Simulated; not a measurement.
Consider the hydrogenolysis of a Zn–N bond: `C[N](C)[Zn][O][SiH3]` + H₂ → `[SiH3][O][ZnH]` + `CNC`.

Computed with an electronic-structure code on PBE0-D4/def2-TZVP structures; ΔE is electronic, products minus reactants. CCSD(T)/CBS adds triple-zeta CCSD(T) − MP2 to the extrapolated MP2 energy (def2 sets, frozen cores). This one scheme is used for every species. Functionals use def2-TZVPP. HSE06 is defined as in plane-wave codes. Scalar relativity is left out up to krypton. One conformer a species, not always the lowest.

`C[N](C)[Zn][O][SiH3]`:

```xyz
15

C     1.331   -0.837   -1.797
N     0.111   -0.749   -1.039
C    -1.056   -1.015   -1.836
Zn    0.034   -0.100    0.635
O    -0.023    0.421    2.317
Si   -0.260    1.723    3.252
H     2.207   -0.650   -1.171
H     1.454   -1.839   -2.237
H     1.360   -0.115   -2.629
H    -1.164   -0.304   -2.671
H    -1.015   -2.023   -2.277
H    -1.970   -0.960   -1.240
H     0.114    2.989    2.552
H     0.567    1.617    4.485
H    -1.690    1.842    3.658
```

H₂:

Z-matrix (Å, degrees):
```
H
H 1 0.746
```

`[SiH3][O][ZnH]`:

Cartesian coordinates in Å:
```
Si -0.413 0.400 0.996
O 0.471 0.191 -0.342
Zn 0.845 -0.658 -1.841
H -1.873 0.453 0.688
H -0.034 1.677 1.661
H -0.200 -0.711 1.969
H 1.205 -1.351 -3.132
```

`CNC`:

Cartesian coordinates in Å:
```
C 0.435 0.770 0.824
N -0.410 0.488 -0.313
C -0.217 -0.844 -0.837
H 0.212 1.763 1.218
H 1.483 0.768 0.508
H 0.339 0.041 1.647
H -1.381 0.619 -0.060
H 0.796 -0.932 -1.242
H -0.916 -1.028 -1.656
H -0.342 -1.644 -0.088
```

CCSD(T)/CBS gives -5.8 kcal/mol.

Another level gave -5.8 kcal/mol. Which?
A. HSE06/def2-TZVPP
B. SCS-MP2/def2-TZVPP
C. r2SCAN/def2-TZVPP
D. PBE/def2-TZVPP

B. SCS-MP2/def2-TZVPP -5.8, PBE -8.4, HSE06 -9.6, r2SCAN -7.3 kcal/mol.

Largest T1 diagnostic among the species: 0.016.

At CCSD(T), def2-SVP lies −1.5 kcal/mol from the extrapolated value and def2-TZVPP −0.7 kcal/mol. The D4 term adds +2.3 kcal/mol with B3LYP and +1.3 kcal/mol with PBE0; it sums over pairs of atoms, weighted by their polarisabilities, and B3LYP, whose exchange is more repulsive, gets the larger term.

B3LYP here is the variant with VWN-RPA as its local correlation; programs differ in this.

Wall times of runs on species here (2 to 15 atoms): CCSD(T)/def2-SVP single point (2 runs), 0.1 to 1.4 s each on 2 threads; PBE0-D4/def2-TZVPP single point (4 runs), 0.05 to 3.1 s each on 2 to 4 threads, plus one NVIDIA H100 GPU for one of the runs; CCSD(T)/def2-TZVPP single point (2 runs), 0.1 to 26 s each on 2 threads; PBE0-D4/def2-TZVP relaxation (4 runs), 0.15 s to 1.7 min each on 2 to 4 threads, plus one NVIDIA H100 GPU for one of the runs; PBE0-D4/def2-TZVP vibrational analysis (4 runs), 0.15 s to 2.9 min each on 2 to 4 threads, plus one NVIDIA H100 GPU for one of the runs. The processor was AMD EPYC 7R13 (where recorded). Some hosts and some GPUs were shared with other jobs. The program was a development build.
